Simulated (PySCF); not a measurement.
Compound: C7H10N2.
InChI=1S/C7H10N2/c1-9(2)7-4-3-5-8-6-7/h3-6H,1-2H3

Linear response at CAM-B3LYP/def2-SVPD (PySCF, frozen core in the response, non-relativistic). Isolated species at its PBE0-D3(BJ)/def2-SVP geometry, gas phase.

Static isotropic polarisability: 100.01 au (14.82 Å³), principal values 63.3, 102.8, 133.9 au.

Question: What is the polarisability at 1064 nm and at the sodium D line?

Answer: 101.36 au at 1064 nm (+1.4 %), 104.78 au at 589.3 nm (+4.8 %). The rise at 589.3 nm is 3.53 times that at 1064 nm; a pure ω² law gives 3.26. The lowest singlet lies at 272 nm, shorter than both wavelengths.

Question: What is the isotropic C6 coefficient between two such molecules, C6 = (3/π)∫α(iω)² dω?

Answer: 3802 au (Eh·bohr⁶) by a ten-point quadrature over imaginary frequencies, which is 2270 eV·Å⁶ or 219 J·nm⁶/mol.

Question: Which effective excitation energy ω̄ makes London's formula C6 = (3/4)α²ω̄ exact here?

Answer: ω̄ = 4·C6/(3α²) = 0.507 Eh = 13.8 eV. A one-pole form α(ω) = α/(1 − ω²/ω̄²) fitted to the 1064 nm value gives 10.1 eV. London's choice of the ionisation energy (7.55 eV, ΔSCF at the same level) gives C6 = 2080 au, 45 % too low.

Question: How anisotropic is the static polarisability, by Δα² = ½[(α1 − α2)² + (α2 − α3)² + (α3 − α1)²]?

Answer: Δα = 61.3 au, or 0.61 of the isotropic value.

Question: The lowest 6 singlets have (eV, f): 4.56, 0.074; 5.00, 0.003; 5.39, 0.105; 5.53, 0.215; 5.83, 0.000; 6.31, 0.001. What share of the static polarisability do they carry in the sum over states α = Σ f/ω²?

Answer: 10.63 au, 10.6 % of α; the largest term, 5.22 au, is that of the state at 5.53 eV. Their oscillator strengths add up to 0.40. Higher states carry the rest.

Question: How many electrons N does the Slater–Kirkwood formula C6 = (3/4)·√N·α^(3/2) need to give this C6?

Answer: N = (4·C6/3)²/α³ = 25.7; the species has 66 electrons in all.

Question: What molar refraction at the D line follows from R = (4π/3)·N_A·α′, with α′ the polarisability volume?

Answer: α′ = 15.53 Å³ gives R = 39.17 cm³/mol, for isolated, non-vibrating species.

Question: What three-body coefficient follows from the one-pole estimate C9 = (3/4)·α·C6?

Answer: 285000 au. This is an estimate from the two numbers above, not a computed integral.

Cost: about 1.6 min of CPU time on one thread; the machine was shared, so the figure is rough. This is the whole response run at CAM-B3LYP/def2-SVPD, SCF included.

Shape of the structure used: `[CH3:1][N:2]([CH3:3])[c:4]1[cH:5][cH:6][cH:7][n:8][cH:9]1`: C1–N2–C4–C5 -4°.
